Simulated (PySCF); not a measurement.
Species: W(NHMe2)(CO)5, C7H7NO5W (singlet state).
SMILES: `C[NH](C)->[W](<-[C-]#[O+])(<-[C-]#[O+])(<-[C-]#[O+])(<-[C-]#[O+])<-[C-]#[O+]`

The closed-shell ground state was solved at several levels (PySCF, density fitting, gas phase). Isolated species at its PBE0-D3(BJ)/def2-SVP geometry, gas phase. Atoms past krypton carry effective core potentials; spin–orbit coupling is left out.

```tsv
level	basis functions	HOMO (eV)	LUMO (eV)	gap (eV)	dipole (D)
CAM-B3LYP/def2-SVPD	366	-7.28	-1.05	6.23	6.73
PBE0/pcSseg-1 (def2-TZVP on W)	296	-6.21	-1.98	4.23	6.68
```

Task: What might KT2/pcSseg-1 (def2-TZVP on W) (296 basis functions) give for the same quantities?

Result: HOMO -5.49 eV, LUMO -2.81 eV, gap 2.68 eV, dipole 6.46 D.

Task: Over all these levels, which gives the widest orbital gap and which the narrowest?

Result: CAM-B3LYP/def2-SVPD (range-separated hybrid) has the widest, 6.23 eV, and KT2/pcSseg-1 (def2-TZVP on W) (GGA) the narrowest, 2.68 eV. Functional and basis both differ between the two, so the spread mixes both effects.

Task: How far do the dipole and the HOMO energy spread over the levels?

Result: The dipole runs from 6.46 to 6.73 D (mean 6.62 D) and the HOMO from -7.28 to -5.49 eV.

Wall times with 21 atoms in the input: PBE0/pcSseg-1 W:def2-TZVP NMR shielding, 67 s; KT2/pcSseg-1 W:def2-TZVP NMR shielding, 67 s; TDDFT CAM-B3LYP/def2-SVPD, 2.3 min. They ran on 2 threads of AMD EPYC 7R43. This isn't a like-for-like benchmark. The hosts were shared, so the times are rough.
